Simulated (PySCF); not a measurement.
# Computed properties of Al(F)(Cl)2(OH2) (AlCl2FH2O), SMILES O.[F][Al]([Cl])[Cl] (of its parts, which are bonded in the computed structure), neutral, multiplicity 1

Al(F)(Cl)2(OH2) (AlCl₂FH₂O), SMILES O.[F][Al]([Cl])[Cl] (of its parts, which are bonded in the computed structure), neutral, multiplicity 1. Coordinates come from a ωB97X-D3(BJ)/def2-SVP optimisation. One conformer was computed; it need not be the lowest. All values are computed for the isolated molecule unless a solvent is named; none is compared with measurement here.

**Structure.** All 15 harmonic modes at ωB97X-D3(BJ)/def2-SVP (PySCF) are real, so it is a minimum.

**Vibrations.** The strongest infrared lines (harmonic, unscaled, degenerate partners summed) lie at 509 cm⁻¹ (221 km/mol, H 58 %, O 22 %, Cl 11 %), 3874 cm⁻¹ (217 km/mol, H 93 %), 620 cm⁻¹ (172 km/mol, Al 42 %, H 28 %, Cl 19 %). The softest mode is at 121 cm⁻¹ and the zero-point energy is 19.9 kcal/mol.

**Electronic structure.** PBE0/def2-TZVP (PySCF) places the frontier levels at -8.86 and -0.83 eV, a gap of 8.03 eV, and gives a dipole moment of 5.07 D and a mean polarisability of 49.8 bohr³. PBE/def2-TZVP (PySCF) at the same geometry gives -7.42 and -1.74 eV, so its gap is 2.35 eV narrower. An orbital gap is neither the optical nor the fundamental gap.

**Excitations.** TDA-ωB97X/def2-SVPD (PySCF) has S1 at 7.89 eV (157 nm, f = 0.041, weak); the most intense of the 10 singlets computed lies at 8.46 eV (f = 0.17). T1 (TDA) is at 7.69 eV, 0.20 eV under S1. TDA-PBE/def2-SVPD (PySCF) puts S1 at 5.58 eV. No vertical singlet excitation falls in the visible range (under 3.1 eV).

**NMR.** GIAO shifts at PBE0/pcSseg-1 (PySCF) (non-relativistic, atoms alike by connectivity averaged): ¹H at 3.8 ppm against TMS; ¹⁹F at -175.1 ppm against CFCl3. Without spin–orbit terms, shifts of atoms bonded to Cl or Br come out too high.
